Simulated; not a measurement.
All-electron atom: Ts in [Rn] 5f14 6d10 7s2 7p5 (a chosen configuration; the ground configuration is not known). Method: scalar-relativistic Kohn-Sham, PBEsol, spin-unpolarised, spherical densities, finite nucleus; Fermi nuclear charge, rms radius 6.13 fm (estimated from 0.836 A^(1/3) + 0.57 fm); computed with a radial shooting solver on a logarithmic mesh with Libxc functionals.

Unscreened Slater integrals over Kohn-Sham orbitals (cm^-1).

integral    value
F0(7p,7p)   69724
F2(7p,7p)   37621
F0(7p,7s)   81307
G1(7p,7s)   37915
F0(7p,6d)   85888
F2(7p,6d)   28785
G1(7p,6d)   11293
G3(7p,6d)  9384.2
F0(7p,6p)   88371
F2(7p,6p)   21368
G0(7p,6p)  3107.1
G2(7p,6p)  4377.1
F0(7s,7s)  105700
F0(7s,6d)  119330
G2(7s,6d)   39253
F0(7s,6p)  126590
G1(7s,6p)   16437
F0(6d,6d)  146570
F2(6d,6d)   79021
F4(6d,6d)   53711
F0(6d,6p)  164000
F2(6d,6p)   83403
G1(6d,6p)   95568
G3(6d,6p)   60790
F0(6p,6p)  192460
F2(6p,6p)  105680

Derived for the open shells (J is the average intra-shell exchange parameter used in DFT+U). 7p: J = F2/5 = 7524 cm^-1.

Time and hardware: the run behind this took 0.18 s on one thread (processor not recorded).
